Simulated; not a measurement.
Values are calculated unless marked as measured or tabulated.
Task: The mean radii <r> (bohr) of the occupied orbitals of an atom or ion are listed with their occupations. Level of theory: Dirac Kohn-Sham, Wu-Cohen GGA, spin-unpolarised, spherical densities, point nucleus (a radial shooting solver on a logarithmic mesh with Libxc functionals).

| orbital | occ. | <r> |
|---|---|---|
| 1s1/2 | 2 | 0.01100 |
| 2s1/2 | 2 | 0.04530 |
| 2p1/2 | 2 | 0.03589 |
| 2p3/2 | 4 | 0.04810 |
| 3s1/2 | 2 | 0.1192 |
| 3p1/2 | 2 | 0.1111 |
| 3p3/2 | 4 | 0.1328 |
| 3d3/2 | 4 | 0.1136 |
| 3d5/2 | 6 | 0.1197 |
| 4s1/2 | 2 | 0.2564 |
| 4p1/2 | 2 | 0.2530 |
| 4p3/2 | 4 | 0.2937 |
| 4d3/2 | 4 | 0.2862 |
| 4d5/2 | 6 | 0.2975 |
| 4f5/2 | 6 | 0.2782 |
| 4f7/2 | 8 | 0.2835 |
| 5s1/2 | 2 | 0.5150 |
| 5p1/2 | 2 | 0.5281 |
| 5p3/2 | 4 | 0.6119 |
| 5d3/2 | 4 | 0.6599 |
| 5d5/2 | 6 | 0.6873 |
| 6s1/2 | 2 | 1.110 |
| 6p1/2 | 2 | 1.218 |
| 6p3/2 | 4 | 1.480 |
| 5f5/2 | 6 | 0.8877 |
| 5f7/2 | 8 | 0.9140 |
| 7s1/2 | 1 | 2.753 |
| 6d3/2 | 2 | 2.099 |

Name the element and its charge. Open shells, if any, fill j = l - 1/2 first.

Result: Z = 105, dubnium, charge +2: Db2+ in [Rn] 5f14 6d2 7s1. The 1s radius gives Z: for a bare nucleus <r> = (2 gamma + 1)/(2Z) with gamma = sqrt(1 - (Z/c)^2), 0.01088 bohr for Z = 105, and screening makes it slightly larger (0.01100 here). The occupations add up to 103, and the charge is Z minus that.

The calculation behind this took 0.43 s on one thread (processor not recorded).
